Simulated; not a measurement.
Consider the redistribution: `CN[SiH](N)N` + `CO[Si](O)(F)F` → `N[SiH](N)O` + `CN[Si](F)(F)OC`.

Gas-phase electronic energies from the program, PBE0-D4/def2-TZVP geometries. CCSD(T)/CBS is the MP2 limit (def2-TZVPP, def2-QZVPP) plus CCSD(T) − MP2 in def2-TZVPP, frozen cores. DFT in def2-TZVPP. B3LYP here is the variant with VWN-RPA as its local correlation; programs differ in this. One conformer a species, not always the lowest.

`CN[SiH](N)N`:

```xyz
14

C    -1.147    1.155    1.260
N     0.055    0.419    0.945
Si    0.562   -0.091   -0.606
N    -0.859   -0.649   -1.389
N     1.902   -1.112   -0.273
H    -1.606    0.796    2.188
H    -1.874    1.016    0.458
H    -0.976    2.234    1.367
H     0.783    0.509    1.636
H     1.109    0.911   -1.567
H    -0.912   -0.654   -2.394
H    -1.448   -1.356   -0.981
H     2.599   -1.269   -0.982
H     1.812   -1.909    0.337
```

`CO[Si](O)(F)F`:

Cartesian coordinates in Å:
```
C -0.040 -1.393 -0.840
O 0.412 -0.509 0.170
Si -0.216 0.931 0.515
O 0.689 1.690 1.609
F -0.365 1.773 -0.817
F -1.673 0.822 1.107
H 0.686 -2.201 -0.928
H -0.122 -0.884 -1.804
H -1.012 -1.819 -0.576
H 1.641 1.589 1.564
```

`N[SiH](N)O`:

Cartesian coordinates in Å:
```
N 1.452 0.012 -0.127
Si -0.157 0.190 0.435
N -1.077 0.475 -0.973
O -0.483 -1.136 1.357
H 2.169 -0.307 0.503
H 1.820 0.665 -0.799
H -0.473 1.302 1.364
H -0.957 -0.082 -1.803
H -2.001 0.869 -0.915
H -0.292 -1.987 0.959
```

`CN[Si](F)(F)OC`:

```xyz
14

C     2.255   -0.537   -1.217
N     0.978   -0.753   -0.568
Si    0.009    0.417    0.133
F     0.472    0.918    1.573
F     0.083    1.739   -0.742
O    -1.483   -0.177    0.267
C    -2.501    0.292    1.127
H     2.383    0.525   -1.431
H     2.306   -1.067   -2.172
H     3.100   -0.857   -0.599
H     0.735   -1.719   -0.422
H    -3.239   -0.503    1.243
H    -2.105    0.554    2.112
H    -2.993    1.169    0.697
```

```tsv
level	ΔE (kcal/mol)	difference from CCSD(T)/CBS
B3LYP-D4	-2.4	-0.5
PBE	-2.2	-0.3
r2SCAN	-2.0	-0.1
B3LYP	-2.6	-0.7
HF/def2-TZVPP	-2.4	-0.5
SCS-MP2/def2-TZVPP	-1.8	0.1
CCSD/def2-TZVPP	-1.9	0.0
CCSD(T)/def2-TZVPP	-1.7	0.2
SCS-MP2/def2-QZVPP	-1.9	0.0
MP2/CBS(def2)	-1.8	0.1
CCSD(T)/CBS	-1.9	0
```

Largest T1 diagnostic among the species: 0.011.

CCSD(T)/CBS has its own doubt, a few kJ/mol and more with outer-core shells, so smaller differences from it don't rank the levels.

Wall-clock times of runs on species here (10 to 14 atoms): PBE0-D4/def2-TZVPP single point (4 runs), 2.4 to 6 s each on 2 to 4 threads, plus one NVIDIA H100 GPU for one of the runs; MP2/def2-QZVPP single point (4 runs), 7.5 to 32 s each on 2 to 4 threads, plus one NVIDIA H100 GPU for one of the runs; PBE0-D4/def2-TZVP relaxation (4 runs), 30 to 58 s each on 2 to 4 threads, plus one NVIDIA H100 GPU for one of the runs; CCSD(T)/def2-TZVPP single point (4 runs), 21 s to 4.9 min each on 2 to 4 threads, plus one NVIDIA H100 GPU for one of the runs. They ran on various AMD EPYC and Arm Neoverse processors (where recorded). Some hosts and some GPUs were shared, so the times are rough. The program was a development build.
